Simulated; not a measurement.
The numbers below are computed, except where a source is named.
Effect of the nuclear size on neutral moscovium, [Rn] 5f14 6d10 7s2 7p3. Code: a radial shooting solver on a logarithmic mesh with Libxc functionals. Model: Dirac Kohn-Sham, PBE, spin-unpolarised, spherical densities, finite nucleus; open shells fill j = l - 1/2 first; Fermi nuclear charge, rms radius 6.1 fm. The rms radius is varied about that value; shifts are against it.

| rms radius (fm) | total energy shift (eV) | density at nucleus (e/bohr^3) | 1s1/2 shift (meV) | 2s1/2 shift (meV) | 6s1/2 shift (meV) | 6p1/2 shift (meV) | 7s1/2 shift (meV) | 7p1/2 shift (meV) | 7p3/2 shift (meV) |
|---|---|---|---|---|---|---|---|---|---|
| 5.182 | -1050 | 5.428e+07 | -366000 | -81200 | -436 | -67.5 | -59.0 | -2.39 | 3.98 |
| 5.8534 | -285 | 4.807e+07 | -99600 | -22000 | -118 | -18.4 | -16.0 | -0.655 | 1.08 |
| 6.1036 | 0 | 4.61e+07 | 0.000 | 0.000 | 0.000 | 0.000 | 0.000 | 0.000 | 0.000 |
| 6.3844 | 320 | 4.408e+07 | 112000 | 24700 | 133 | 20.7 | 17.9 | 0.739 | -1.22 |
| 6.8788 | 883 | 4.091e+07 | 309000 | 68200 | 366 | 57.3 | 49.4 | 2.05 | -3.37 |

Slopes of the eigenvalues against <r^2> in GHz/fm^2, as finite differences over the two radii next to the reference (eigenvalue slopes, not the field-shift constants of lines): 1s1/2 7860000, 2s1/2 1740000, 6s1/2 9340, 6p1/2 1460, 7s1/2 1260, 7p1/2 51.8, 7p3/2 -85.7.

Run times: 5 timed runs behind this took 0.23 s of wall time each, on one thread (processor not recorded).
